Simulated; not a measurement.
The numbers below are computed, except where a source is named.
Be, 4 electrons, occupied as 2s2 3d2 (not the ground configuration).

Code: a radial shooting solver on a logarithmic mesh with Libxc functionals. Model: scalar-relativistic Kohn-Sham, PBE, spin-polarised, spherical densities, point nucleus; open shells are filled with parallel spins first.

Energy parts (eV):
| part | energy |
|---|---|
| total | -105.140 |
| kinetic | 103.956 |
| electron-nucleus | -248.068 |
| Hartree | 62.927 |
| exchange-correlation | -23.955 |

Orbitals (lengths in bohr, moments of r in powers of bohr):
[
 {"orbital": "2s up", "occ.": "1", "eigenvalue (eV)": "-23.4519", "<r^4>": "16.29"},
 {"orbital": "2s down", "occ.": "1", "eigenvalue (eV)": "-23.1094", "<r^4>": "15.76"},
 {"orbital": "2p up", "occ.": "0", "eigenvalue (eV)": "-20.7351", "<r^4>": "11.82"},
 {"orbital": "2p down", "occ.": "0", "eigenvalue (eV)": "-20.4803", "<r^4>": "11.30"},
 {"orbital": "3d up", "occ.": "2", "eigenvalue (eV)": "-1.2603", "<r^4>": "2757"}
]

The highest occupied level is 3d up at -1.260 eV. The configuration is held as typed, so some empty levels lie below it. Spin moment in Bohr magnetons: 2.

Time and hardware: the run behind this took 0.12 s of wall time on one thread (processor not recorded).
